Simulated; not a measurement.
`NC#[C][AlH][NH2]` + H₂O → `[NH2][AlH][OH]` + `C#CN`  (formal hydrolysis of the Al–C bond)

Calculated with an electronic-structure code (gas phase, PBE0-D4/def2-TZVP geometries, no zero-point term in ΔE). CBS: MP2 limit from def2 TZ/QZ plus the TZ coupled-cluster correction, frozen cores. This one scheme is used for every species. Functionals use def2-TZVPP. B3LYP here is the variant with VWN-RPA as its local correlation; programs differ in this. Each species was taken in one conformer, which may not be the lowest.

Problem. Is it downhill or uphill in electronic energy at CCSD(T)/CBS, and by how much? (An estimate is asked.)

Solution. The calculation gave: Downhill: ΔE = -57.8 kJ/mol.

Problem. What do these levels give: B3LYP-D4, r2SCAN0-D4, CAM-B3LYP, RPA@PBE/def2-TZVPP, CCSD(T)/def2-TZVPP, SCS-MP2/def2-QZVPP? (An estimate is asked.)

Solution. The program gave: B3LYP-D4 -59.8, r2SCAN0-D4 -56.8, CAM-B3LYP -67.8, RPA@PBE/def2-TZVPP -54.8, CCSD(T)/def2-TZVPP -58.0, SCS-MP2/def2-QZVPP -61.6 kJ/mol.

Largest T1 diagnostic among the species: 0.013.

In def2-TZVPP, CCSD(T) changes the Hartree–Fock value by +6.9 kJ/mol (the triples alone add +2.7 kJ/mol) and MP2 changes it by +5.9 kJ/mol. Leaving LDA and LC-ωPBE aside and taking each functional with its dispersion term where it has one, the values, not all of them listed here, spread over 16.5 kJ/mol, from CAM-B3LYP-D4 to revPBE-D4. LDA lies −4.1 kJ/mol from PBE without D4. From BLYP to BHLYP (50 % exact exchange), in def2-TZVPP and without D4, ΔE moves by −3.1 kJ/mol.

Wall-clock times of runs on species here (3 to 10 atoms): revPBE-D4/def2-TZVPP single point (4 runs), 0.2 to 3.4 s each; MP2/def2-QZVPP single point, 39 s. They ran on 2 threads of Arm Neoverse V1 (where recorded). Some hosts were shared, so the times are rough. The program was a development build.
